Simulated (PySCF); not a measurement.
## Two-component Hartree-Fock for U⁵⁷⁺ (uranium, charge +57)

Start: [Ar] 3d10 4s2 4p5; 4p1/2 filled at m_j = -1/2, +1/2; 4p3/2 filled at m_j = -1/2, +1/2, +3/2. Calculated with PySCF 2.14 in an uncontracted even-tempered set (16 s from 9.6 bohr⁻², ratio 2.8; 14 p from 12 bohr⁻², ratio 2.8; 8 d from 22 bohr⁻², ratio 2.8; 4 f from 55 bohr⁻², ratio 3): generalised Hartree-Fock with the X2C-1e Hamiltonian and a Gaussian nucleus; one run each with spin-orbit coupling (SO) switched off, then screened by Boettger's factors.

```json
{"spinor shell": "1s1/2", "electrons": "2", "ε, spin-free (eV)": "-119621.0", "ε, screened SO (eV)": "-119538.1", "weight of nominal j (screened SO)": "1.000", "rms radius, screened SO (bohr)": "0.0153"}
{"spinor shell": "2s1/2", "electrons": "2", "ε, spin-free (eV)": "-25191.8", "ε, screened SO (eV)": "-25163.6", "weight of nominal j (screened SO)": "1.000", "rms radius, screened SO (bohr)": "0.0618"}
{"spinor shell": "2p1/2", "electrons": "2", "ε, spin-free (eV)": "-21540.6", "ε, screened SO (eV)": "-24368.0", "weight of nominal j (screened SO)": "1.000", "rms radius, screened SO (bohr)": "0.0518"}
{"spinor shell": "2p3/2", "electrons": "4", "ε, spin-free (eV)": "-21540.6", "ε, screened SO (eV)": "-20529.2", "weight of nominal j (screened SO)": "1.000", "rms radius, screened SO (bohr)": "0.0613"}
{"spinor shell": "3s1/2", "electrons": "2", "ε, spin-free (eV)": "-8731.9", "ε, screened SO (eV)": "-8720.9", "weight of nominal j (screened SO)": "1.000", "rms radius, screened SO (bohr)": "0.156"}
{"spinor shell": "3p1/2", "electrons": "2", "ε, spin-free (eV)": "-7693.6", "ε, screened SO (eV)": "-8372.7", "weight of nominal j (screened SO)": "1.000", "rms radius, screened SO (bohr)": "0.148"}
{"spinor shell": "3d3/2", "electrons": "4", "ε, spin-free (eV)": "-6799.6", "ε, screened SO (eV)": "-6908.2", "weight of nominal j (screened SO)": "1.000", "rms radius, screened SO (bohr)": "0.143"}
{"spinor shell": "3d5/2", "electrons": "6", "ε, spin-free (eV)": "-6799.6", "ε, screened SO (eV)": "-6717.7", "weight of nominal j (screened SO)": "1.000", "rms radius, screened SO (bohr)": "0.147"}
{"spinor shell": "4s1/2", "electrons": "2", "ε, spin-free (eV)": "-4124.7", "ε, screened SO (eV)": "-4120.8", "weight of nominal j (screened SO)": "1.000", "rms radius, screened SO (bohr)": "0.327"}
{"spinor shell": "4p1/2", "electrons": "2", "ε, spin-free (eV)": "-3750.2", "ε, screened SO (eV)": "-3972.6", "weight of nominal j (screened SO)": "1.000", "rms radius, screened SO (bohr)": "0.317"}
{"spinor shell": "4p3/2", "electrons": "3", "ε, spin-free (eV)": "-3750.2", "ε, screened SO (eV)": "-3666.4", "weight of nominal j (screened SO)": "1.000", "rms radius, screened SO (bohr)": "0.342"}
```

(1) Where does 3p3/2 lie, and what is the 3p spin-orbit splitting (screened SO)?

```
   quantity     spin-free   screened SO
E (hartree)  -25358.16651  -25445.99766
        M_J           3/2           3/2
       ⟨J²⟩         3.750         3.750
       ⟨L²⟩         2.000         2.187
       ⟨S²⟩         0.750         0.938
```

Each row is a mean over spinors that exchange with the open shell spreads.

Breit and QED terms are absent; they matter most for the inner s and p1/2 levels.

Densities and radii are taken from the X2C orbitals without a picture-change correction, which distorts them close to the nucleus.

Without spin-orbit coupling the j labels of p, d and f shells carry no meaning; the spin-free column gives the mean over the occupied spinors of each nl shell.

Results:

(1) At -7440.2 eV, 932.43 eV above 3p1/2.

Two timed runs behind this took 4.6 s of wall time each, on one thread of Intel Xeon 6975P-C. The hosts were shared, so the times are rough. Work shared with other runs, such as the integrals, isn't counted.
